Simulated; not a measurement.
Correlation energies from several functionals, in hartree. Species: Re [Xe] 4f14 5d5 6s2; Og [Rn] 5f14 6d10 7s2 7p6; S6+ [Ne]; Ar11+ [He] 2s2 2p3. Calculated with a radial shooting solver on a logarithmic mesh with Libxc functionals: non-relativistic Kohn-Sham, PBE, spin-polarised, spherical densities, point nucleus. Every spin shell is full or empty, so the densities are truly spherical. Functionals are evaluated on that one density, not self-consistently.

functional       Re       Og       S6+     Ar11+
PW92        -7.6678  -12.886  -0.92560  -0.63470
VWN5        -7.7000  -12.934  -0.93031  -0.63790
PZ          -7.6677  -12.908  -0.92351  -0.62311
Wigner      -3.9486  -6.4050  -0.54009  -0.29247
Chachiyo    -7.5774  -12.761  -0.91146  -0.61526
PBEsol      -5.0207  -8.7232  -0.47371  -0.26520
P86         -5.0398  -8.7845  -0.46795  -0.28400
PW91        -4.8066  -8.3903  -0.44984  -0.25752
OP (B88)    -3.8993  -6.4979  -0.44930  -0.26600
TPSS        -4.4725  -7.8527  -0.40425  -0.22194
revTPSS     -4.5136  -7.9072  -0.41249  -0.22739
r2SCAN      -4.5552  -7.9113  -0.39257  -0.22399
B95         -5.5422  -9.8547  -0.49809  -0.29640
Tao-Mo      -4.3703  -7.7220  -0.36471  -0.18985

Run times: 4 timed runs behind this needed 0.11 to 0.37 s of wall time each, on one thread (processor not recorded).
